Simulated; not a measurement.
Reactions of BF₂H (`FBF`).

Calculated with an electronic-structure code (gas phase, PBE0-D4/def2-TZVP geometries, no zero-point term in ΔE). CCSD(T)/CBS is the MP2 limit (def2-TZVPP, def2-QZVPP) plus CCSD(T) − MP2 in def2-TZVPP, frozen cores. Small cases extrapolate CCSD(T) itself. DFT in def2-TZVPP. Open shells (•) are unrestricted, without spin–orbit coupling. Spin–orbit coupling would lower the free atoms: a little for B, Cl, F. Bonds to As, Ge are less sure, by a few kJ/mol each and by 10 to 20 or more in all where they break to atoms, as the def2 sets lack core-valence functions. Scalar relativity is left out up to krypton. One conformer a species, not always the lowest.

| reaction | ωB97X-V (kcal/mol) | CCSD(T)/CBS(def2) (kcal/mol) |
| --- | --- | --- |
| `FBF` + arsine → `FB[AsH2]` + H–F | 36.9 | 34.9 |
| `FBF` + CH₃OH → `COBF` + H–F | 2.2 | 1.0 |
| `FBF` + `N[SiH2]OC[SiH3]` → `N[SiH2]OBF` + `FC[SiH3]` | 2.3 | 3.1 |
| `FBF` + dimethylamine → `CN(C)BF` + H–F | 4.0 | 2.1 |
| `FBF` → B• + 2 F• + H• | 408.9 | 409.5 |
| `FBF` + `C=C([SiH3])NC` → `C=C([SiH3])NBF` + fluoromethane | 10.8 | 11.3 |
| `FBF` + `CC(=O)OBF` → `FBB(F)F` + acetic acid | 35.1 | 36.4 |
| `FBF` + `NC[SiH2][GeH3]` → `NCBF` + `F[SiH2][GeH3]` | 4.8 | 5.4 |
| `FBF` + `C[C](=O)[GeH2][F]` → `F[BH][GeH2][F]` + `CC(=O)F` | 34.5 | 37.9 |
| `FBF` + Cl• → `F[B]F`• + HCl | 8.0 | 6.9 |

Largest T1 diagnostic: 0.015, for `F[B]F`•.

Extrapolated directly: `FBF` → B• + 2 F• + H•; `FBF` + Cl• → `F[B]F`• + HCl.

Wall-clock times of runs on species here (2 to 14 atoms): PBE0-D4/def2-TZVPP single point (25 runs), 0.15 to 4.3 s each; PBE0-D4/def2-TZVP vibrational analysis (20 runs), 1.2 s to 2.6 min each. They ran on 2 to 4 threads of various AMD EPYC, Arm Neoverse and Intel Xeon processors (where recorded). Some hosts were shared with other jobs. The program was a development build.
